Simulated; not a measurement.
Input:

```yaml
crystal:
  periodic: [false, false, false]
  atoms:
    - { symbol: Ge, position_ang: [-0.367518, 0.114197, 0.020329] }
    - { symbol: Ge, position_ang: [-0.056877, -0.004702, 2.748035] }
    - { symbol: H, position_ang: [-1.206103, -0.144573, 3.751515] }
    - { symbol: H, position_ang: [0.857651, -1.221321, 2.800885] }
    - { symbol: H, position_ang: [0.677029, 1.315265, 2.939349] }
    - { symbol: F, position_ang: [1.37916, 0.205183, 0.36852] }
    - { symbol: H, position_ang: [-0.605176, 1.50645, -0.520183] }
    - { symbol: H, position_ang: [-0.395841, -1.200829, -0.727385] }
    - { symbol: S, position_ang: [-2.946141, -0.048749, 0.471848] }
    - { symbol: H, position_ang: [-2.95844, -1.387728, 0.566673] }
    - { symbol: H, position_ang: [-1.387042, -0.005994, 1.447014] }
basis:
  gaussian: { orbitals: def2-SVP }
hamiltonian:
  xc: { name: BHLYP }
md:
  timestep: 0.5
  n_steps: 200
  ensemble: nve
  temperature: 100.0
  initial_velocities: maxwell_boltzmann
  seed: 2338
```

Command:

```bash
$ dft run input.yaml --threads 4 --pin off --max-ram 5120MiB --backend cpu --events-out ev --progress --plain --runs-dir out
```

Hardware: 4 threads of Intel(R) Xeon(R) Platinum 8259CL CPU @ 2.50GHz (Skylake/Cascade Lake) (shared host).

Question: Roughly how long does this run take, and how much memory?

Answer: 12 min, with a peak of 0.41 GiB, for 201 ionic steps.
